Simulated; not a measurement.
`CB(C)C` → `CBC` + `[CH2]` (triplet)  (formal loss of a carbene)

Program: an electronic-structure code. Geometries: PBE0-D4/def2-TZVP. ΔE: electronic, gas phase. CBS: MP2 limit from def2 TZ/QZ plus the TZ coupled-cluster correction, frozen cores. This one scheme is used for every species. Functionals use def2-TZVPP. B3LYP here is the variant with VWN-RPA as its local correlation; programs differ in this. Triplets are unrestricted, without spin–orbit coupling.

```csv
level,ΔE (kJ/mol),difference from CCSD(T)/CBS
B3LYP-D4,476.7,-8.0
ωB97X-V,493.7,9.0
PBE-QIDH,481.3,-3.4
BLYP,461.9,-22.8
LC-ωPBE,473.7,-11.0
RPA@PBE/def2-TZVPP,463.0,-21.7
MP2/def2-SVP,474.6,-10.1
CCSD/def2-SVP,455.6,-29.1
SCS-MP2/def2-TZVPP,484.1,-0.6
CCSD/def2-TZVPP,461.4,-23.3
CCSD(T)/CBS,484.7,0
```

Largest T1 diagnostic among the species: 0.011.

From PBE to PBE0 (25 % exact exchange), in def2-TZVPP and without D4, ΔE moves by −7.7 kJ/mol. Leaving LDA and LC-ωPBE aside and taking each functional with its dispersion term where it has one, the values, not all of them listed here, spread over 33.1 kJ/mol, from r2SCAN0-D4 to ωB97X-V. LDA lies +75.6 kJ/mol from PBE without D4.

CCSD(T)/CBS has its own doubt, a few kJ/mol and more with outer-core shells, so smaller differences from it don't rank the levels.

Wall-clock times of runs on species here (3 to 13 atoms): LC-wPBE/def2-TZVPP single point (2 runs), 0.55 to 1.8 s each; PBE0-D4/def2-TZVP vibrational analysis (3 runs), 1.9 to 88 s each. They ran on 2 to 4 threads of AMD EPYC 7R13 or Intel Xeon 6975P-C (where recorded). Some hosts were shared with other jobs. The program was a development build.
